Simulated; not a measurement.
Reactions of C2H4AlN (`C#[C][AlH][NH2]`).

Gas-phase electronic energies from the program, PBE0-D4/def2-TZVP geometries. CCSD(T)/CBS adds triple-zeta CCSD(T) − MP2 to the extrapolated MP2 energy (def2 sets, frozen cores). This one scheme is used for every species. Elements past krypton have def2 core potentials. For As, Br, Sn outer-core shells are correlated without core-valence functions, which leaves a few kJ/mol of doubt a bond. Scalar relativity is left out up to krypton. One conformer a species, not always the lowest.

(1) Order these by ΔE at CCSD(T)/CBS, lowest first. (Estimate.)
A. `C#[C][AlH][NH2]` + `F[SiH3]` → `C#C[SiH2]F` + `[NH2][AlH2]`
B. `C#[C][AlH][NH2]` + `FB(F)C[SiH3]` → `[NH2][AlH][CH2][SiH3]` + `C#CB(F)F`
C. `C#[C][AlH][NH2]` + `[NH2][SnH3]` → `C#C[NH][SnH3]` + `[NH2][AlH2]`
D. `C#[C][AlH][NH2]` + `N[SiH](Br)CF` → `C#[C][Al]([NH2])[NH2]` + `FC[SiH2]Br`
E. `C#[C][AlH][NH2]` + `FC=C=S` → `C#[C][AlH][F]` + `NC=C=S`
F. `C#[C][AlH][NH2]` + `O[AsH2]` → `C#[C][AlH2]` + `N[AsH]O`
G. `C#[C][AlH][NH2]` + `BS` → `B[S][AlH][NH2]` + acetylene

Largest T1 diagnostic: 0.016, for `NC=C=S`.

## Answers

(1) E (-137.4 kJ/mol), G (-36.1 kJ/mol), D (-24.4 kJ/mol), A (+25.7 kJ/mol), B (+34.4 kJ/mol), F (+100.4 kJ/mol), C (+111.7 kJ/mol).

Wall times of runs on species here (4 to 12 atoms): PBE0-D4/def2-TZVP relaxation (21 runs), 2.4 s to 1.9 min each; PBE0-D4/def2-TZVP vibrational analysis (19 runs), 6 s to 4.4 min each. They ran on 2 to 4 threads of various AMD EPYC, Arm Neoverse and Intel Xeon processors (where recorded). Some hosts were shared with other jobs. The program was a development build.
